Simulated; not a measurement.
Molecule: C4H5, charge 0, multiplicity 2. It need not be the lowest isomer of its formula. SMILES: C1(C)=[C]C1
Geometry: optimised at B3LYP-D3(BJ)/def2-TZVP.

Property: atomisation energy (electronic, to ground-state atoms), in kJ/mol. Correlated levels leave the core frozen unless marked. UHF or UKS for open shells. No spin-orbit coupling. No relativistic terms. The coupled-cluster limit lacks core correlation, which all-electron functionals hold. CBS marks a two-point X^-3 extrapolation of the correlation energy; Hartree-Fock from the larger set. The bracket is a focal-point correction in the basis named.

| level | program | atomisation energy (kJ/mol) |
|---|---|---|
| PBE-D3(BJ)/def2-TZVPD | unnamed code + dftd3 | 3760.8 |
| revPBE/def2-TZVPD | unnamed code | 3619.2 |
| r2SCAN/def2-TZVPD | unnamed code | 3653.1 |
| r2SCAN0/def2-TZVPD | unnamed code | 3597.1 |

Question: Predict the RI-MP2/CBS(aug-cc-pVTZ,aug-cc-pVQZ)+[CCSD(T)-MP2]/aug-cc-pVTZ result.

Answer: 3613.5 kJ/mol, so r2SCAN0/def2-TZVPD differs from it by -16.4 kJ/mol.
